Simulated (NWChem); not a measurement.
System: C$_{2}$HCl$_{2}$ cation

Here is an NWChem input.

```
start job
memory heap 200 mb stack 900 mb global 1100 mb
charge 1
geometry units angstroms noautosym nocenter noautoz
  Cl     0.259895    -2.079979     0.000000
  C     -0.242677    -0.602587     0.000000
  C     -0.678919     0.621355     0.000000
  Cl     0.324676     1.980408     0.000000
  H     -1.778305     0.756121     0.000000
end
basis spherical
  * library def2-svp
end
dft
  xc pbe0
  iterations 150
end
cosmo
  dielec 20.7
end
task dft energy
```

Parts of the log:

```
             Northwest Computational Chemistry Package (NWChem) 7.3.0
             --------------------------------------------------------

                             Geometry "geometry" -> ""
                             -------------------------

 Output coordinates in angstroms (scale by  1.889725989 to convert to a.u.)

  No.       Tag          Charge          X              Y              Z
 ---- ---------------- ---------- -------------- -------------- --------------
    1 Cl                  17.0000     0.25989500    -2.07997900     0.00000000
    2 C                    6.0000    -0.24267700    -0.60258700     0.00000000
    3 C                    6.0000    -0.67891900     0.62135500     0.00000000
    4 Cl                  17.0000     0.32467600     1.98040800     0.00000000
    5 H                    1.0000    -1.77830500     0.75612100     0.00000000

 Effective nuclear repulsion energy (a.u.)     168.8300290354

                                 NWChem DFT Module
                                 -----------------

 Summary of "ao basis" -> "ao basis" (spherical)
 ------------------------------------------------------------------------------
       Tag                 Description            Shells   Functions and Types
 ---------------- ------------------------------  ------  ---------------------
 Cl                         def2-svp                 8       18   4s3p1d
 C                          def2-svp                 6       14   3s2p1d
 H                          def2-svp                 3        5   2s1p

 in cosmo_initialize ...

 solvent parameters
 solvname_short: unkn
 solvname_long:  unknown
 dielec:       20.7000

          ---------------
          -cosmo- solvent
          ---------------
 Cosmo: York-Karplus, doi: 10.1021/jp992097l
 dielectric constant -eps-     =  20.70
 screen = (eps-1)/(eps    )    =   0.95169
 surface charge correction     = lagrangian

   van der Waals surface
 --------------------------

 ---------- ATOMIC COORDINATES (A.U.) ------------ VDWR(ANG.) --
     1    0.49113034   -3.93059037    0.00000000     2.050
     2   -0.45859303   -1.13872431    0.00000000     2.000
     3   -1.28297088    1.17419069    0.00000000     2.000
     4    0.61354868    3.74242847    0.00000000     2.050
     5   -3.36050917    1.42886150    0.00000000     1.300
 number of segments per atom =         32
 number of   points per atom =         32
 atom (   nspa,  nppa )
 ----------------------
    1 (     24,     0 )       0
    2 (     16,     0 )       0
    3 (     12,     0 )       0
    4 (     24,     0 )       0
    5 (     16,     0 )       0
 number of -cosmo- surface points =       92
 molecular surface =    114.730 angstrom**2
 molecular volume  =     93.976 angstrom**3
 G(cav/disp)       =      1.434 kcal/mol
 -lineq- algorithm             =   0
 -bem- low  level              =   2
 -bem- from -octahedral-
 gaussian surface charge width =   4.50000
 degree of switching           =   1.00000
 switching function tolerance  =   0.00010
 atomic radii =
 --------------
    1 17.000  2.050
    2  6.000  2.000
    3  6.000  2.000
    4 17.000  2.050
    5  1.000  1.300
 ...... end of -cosmo- initialization ......

            General Information
            -------------------
          SCF calculation type: DFT
          Wavefunction type:  closed shell.
          No. of atoms     :     5
          No. of electrons :    46
           Alpha electrons :    23
            Beta electrons :    23
          Charge           :     1
          Spin multiplicity:     1
          Use of symmetry is: off; symmetry adaption is: off
          Maximum number of iterations: 150
          AO basis - number of functions:    69
                     number of shells:    31
          Convergence on energy requested:  1.00D-06
          Convergence on density requested:  1.00D-05
          Convergence on gradient requested:  5.00D-04

              XC Information
              --------------
                         PBE0 Method XC Functional
                     Hartree-Fock (Exact) Exchange  0.250
          PerdewBurkeErnzerhof Exchange Functional  0.750
            Perdew 1991 LDA Correlation Functional  1.000 local
           PerdewBurkeErnz. Correlation Functional  1.000 non-local

[...]

                                   COSMO solvation results
                                   -----------------------

                 gas phase energy =      -996.040346529493
                 sol phase energy =      -996.135276466632
 (electrostatic) solvation energy =         0.094929937139 (   59.57 kcal/mol)

                       DFT Final Molecular Orbital Analysis
                       ------------------------------------

 Vector   21  Occ=2.000000D+00  E=-4.404618D-01
              MO Center=  6.3D-02,  7.0D-01, -3.2D-10, r^2= 3.7D+00
   Bfn.  Coefficient  Atom+Function         Bfn.  Coefficient  Atom+Function
  ----- ------------  ---------------      ----- ------------  ---------------
    59      0.427854  4 Cl pz                56      0.356314  4 Cl pz
    13     -0.306709  1 Cl pz                38      0.281191  3 C  pz
    10     -0.256075  1 Cl pz                53      0.204036  4 Cl pz
    41      0.174607  3 C  pz                 7     -0.142423  1 Cl pz
    24      0.075749  2 C  pz                61     -0.033283  4 Cl d -1

 Vector   22  Occ=2.000000D+00  E=-3.844490D-01
              MO Center=  1.9D-01,  1.8D+00, -6.7D-11, r^2= 1.5D+00
   Bfn.  Coefficient  Atom+Function         Bfn.  Coefficient  Atom+Function
  ----- ------------  ---------------      ----- ------------  ---------------
    57      0.507628  4 Cl px                54      0.404111  4 Cl px
    58     -0.361870  4 Cl py                55     -0.267502  4 Cl py
    51      0.229653  4 Cl px                65      0.156576  5 H  s
    52     -0.153356  4 Cl py                20     -0.117526  2 C  s
    36     -0.109101  3 C  px                21     -0.087182  2 C  s

 Vector   23  Occ=2.000000D+00  E=-3.397262D-01
              MO Center=  1.0D-03,  3.0D-01,  4.9D-10, r^2= 3.7D+00
   Bfn.  Coefficient  Atom+Function         Bfn.  Coefficient  Atom+Function
  ----- ------------  ---------------      ----- ------------  ---------------
    59      0.444540  4 Cl pz                24     -0.367662  2 C  pz
    13      0.338279  1 Cl pz                56      0.322736  4 Cl pz
    38     -0.278475  3 C  pz                10      0.240452  1 Cl pz
    27     -0.219695  2 C  pz                53      0.183764  4 Cl pz
    41     -0.145776  3 C  pz                 7      0.133452  1 Cl pz

 Vector   24  Occ=0.000000D+00  E=-2.028854D-01
              MO Center= -1.7D-01, -6.1D-01,  4.6D-10, r^2= 2.6D+00
   Bfn.  Coefficient  Atom+Function         Bfn.  Coefficient  Atom+Function
  ----- ------------  ---------------      ----- ------------  ---------------
    22      0.551174  2 C  px                11     -0.394791  1 Cl px
    25      0.391505  2 C  px                58      0.243038  4 Cl py
     8     -0.239775  1 Cl px                26      0.231696  2 C  py
    23      0.174450  2 C  py                55      0.164956  4 Cl py
    65      0.159171  5 H  s                  5     -0.133394  1 Cl px

 Vector   25  Occ=0.000000D+00  E=-7.410487D-02
              MO Center= -3.7D-01,  3.0D-02,  4.1D-11, r^2= 2.6D+00
   Bfn.  Coefficient  Atom+Function         Bfn.  Coefficient  Atom+Function
  ----- ------------  ---------------      ----- ------------  ---------------
    41     -0.611740  3 C  pz                27      0.562945  2 C  pz
    38     -0.484884  3 C  pz                24      0.471079  2 C  pz
    13     -0.302531  1 Cl pz                59      0.273763  4 Cl pz
    10     -0.146398  1 Cl pz                56      0.133295  4 Cl pz
    15      0.104050  1 Cl d -1               7     -0.081670  1 Cl pz

 Vector   26  Occ=0.000000D+00  E=-1.323376D-02
              MO Center= -2.0D-02, -9.7D-01, -7.8D-10, r^2= 3.2D+00
   Bfn.  Coefficient  Atom+Function         Bfn.  Coefficient  Atom+Function
  ----- ------------  ---------------      ----- ------------  ---------------
    21      1.041654  2 C  s                 12     -0.869093  1 Cl py
     4     -0.774778  1 Cl s                 26     -0.490598  2 C  py
    20      0.433027  2 C  s                 34     -0.408349  3 C  s
    35     -0.403507  3 C  s                 66      0.317904  5 H  s
     9     -0.298153  1 Cl py                 3     -0.279417  1 Cl s

     Multipole analysis of the density
     ---------------------------------

     L   x y z        total         alpha         beta         nuclear
     -   - - -        -----         -----         ----         -------
     0   0 0 0      1.000000    -23.000000    -23.000000     47.000000

     1   1 0 0     -0.596555     -2.783103     -2.783103      4.969651
     1   0 1 0     -1.360526      0.098283      0.098283     -1.557093
     1   0 0 1     -0.000000     -0.000000     -0.000000      0.000000

     2   2 0 0    -20.921695    -26.926357    -26.926357     32.931020
     2   1 1 0     -1.507589      1.491077      1.491077     -4.489743
     2   1 0 1      0.000000      0.000000      0.000000      0.000000
     2   0 2 0    -13.893927   -266.364184   -266.364184    518.834442
     2   0 1 1      0.000000      0.000000      0.000000      0.000000
     2   0 0 2    -25.659850    -12.829925    -12.829925      0.000000
```

Level: PBE0/def2-SVP, COSMO on the gas-phase geometry. Coordinates come from a PBE0/def2-SVP optimisation. COSMO prints the solvation energy as gas minus solution, so a positive value is a stabilisation.
